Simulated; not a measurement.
Species: the beryllium ion Be+. Configuration: [He] 2s0.5 3s0.5 (fractional occupations, a model configuration). Method: Dirac Kohn-Sham, BLYP, spin-unpolarised, spherical densities, point nucleus; computed with a radial shooting solver on a logarithmic mesh with Libxc functionals.

Normalised radial functions P(r) = r R(r) (large component), r in bohr:

```
   r/bohr * 1s1/2, o 2p1/2, + 3s1/2 (the largest magnitude, 1.38, reaches the edge; | marks zero, & curves that meet)
  0.02845                             o+     *
  0.03588                             o+       *
  0.04525                             o+         *
  0.05707                             o+           *
  0.07197                             o +             *
  0.09076                             o +               *
   0.1145                             o +                  *
   0.1444                             |o +                   *
    0.182                             |o +                      *
   0.2296                             | o+                       *
   0.2895                             | &                        *
   0.3651                             | +o                      *
   0.4605                             |+   o                 *
   0.5807                             +     o            *
   0.7323                           + |       o     *
   0.9236                          +  |        *o
    1.165                        +    |    *     o
    1.469                        +    | *         o
    1.852                         +   |*           o
    2.336                           + *           o
    2.946                             * +      o
    3.715                             *     &
    4.686                             *   o    +
    5.909                             * o      +
    7.452                             *o     +
    9.398                             &   +
    11.85                             & +
    14.95                             &
    18.85                             &
```

1s1/2: eigenvalue -122.20 eV, 0 radial nodes, <r> = 0.419 bohr, 90 % of the charge inside 0.756 bohr. 2p1/2 (empty): eigenvalue -11.768 eV, 0 radial nodes, <r> = 2.23 bohr, 90 % of the charge inside 3.65 bohr. 3s1/2: eigenvalue -4.975 eV, 2 radial nodes at r = 0.568, 2.68 bohr, <r> = 5.90 bohr, 90 % of the charge inside 8.54 bohr.

The calculation behind this took 0.04 s on one thread (processor not recorded).
